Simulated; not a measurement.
Program: an electronic-structure code.

Input:

```yaml
crystal:
  periodic: [false, false, false]
  atoms:
    - { symbol: F, position_ang: [-1.807967, 1.849617, 0.232834] }
    - { symbol: Al, position_ang: [-0.790777, 0.97585, 1.208004] }
    - { symbol: C, position_ang: [0.396593, -0.34534, 0.367789] }
    - { symbol: C, position_ang: [0.282604, -0.44476, -1.134491] }
    - { symbol: Cl, position_ang: [1.408648, -1.680812, -1.83251] }
    - { symbol: H, position_ang: [-0.845355, 1.267929, 2.766694] }
    - { symbol: H, position_ang: [0.193166, -1.322429, 0.82943] }
    - { symbol: H, position_ang: [1.429291, -0.099641, 0.654861] }
    - { symbol: H, position_ang: [-0.716592, -0.745138, -1.456347] }
    - { symbol: H, position_ang: [0.533588, 0.493524, -1.633363] }
magnetization:
  spin_polarized: true
  initial_magnetization: 1
basis:
  gaussian: { orbitals: "6-31G*" }
hamiltonian:
  xc: pbe0
neb:
  order_check: false
  images: 3
  f_tol: 0.05
  max_iterations: 8
  initial_path: idpp
  climbing: true
  final_atoms:
    - { symbol: F, position_ang: [-2.11445683, 1.48018079, 0.60235303] }
    - { symbol: Al, position_ang: [-0.52610463, 1.07893542, 0.89619622] }
    - { symbol: C, position_ang: [0.03230064, -0.77393751, 0.42380018] }
    - { symbol: C, position_ang: [0.47764381, -0.59725174, -1.00373035] }
    - { symbol: Cl, position_ang: [0.62467879, 1.25207381, -1.34514371] }
    - { symbol: H, position_ang: [0.28398711, 2.01668777, 1.88873606] }
    - { symbol: H, position_ang: [-0.77599442, -1.50859964, 0.48789836] }
    - { symbol: H, position_ang: [0.86096681, -1.10672264, 1.05740942] }
    - { symbol: H, position_ang: [1.47046152, -0.96993118, -1.25824485] }
    - { symbol: H, position_ang: [-0.2502838, -0.92263508, -1.74637335] }
```

Launched with:

```bash
$ dft run input.yaml --threads 2 --pin off --max-ram 3072MiB --backend cpu --events-out ev --progress --plain --runs-dir out
```

Task: What happens when this is run?

Result: The input was rejected before any iteration.

```
Error: a molecule whose nuclei and cores have a total charge of 56 cannot have a net charge of 0 together with 1 unpaired electrons
```

Time and hardware: the PBE0/6-31G* path search behind this (10 atoms in its input) lasted 0.03 s of wall time on 2 threads of Intel Xeon Platinum 8488C (Sapphire Rapids), with a peak memory of 0.053 GiB. The host was shared with other jobs. The program was a development build.
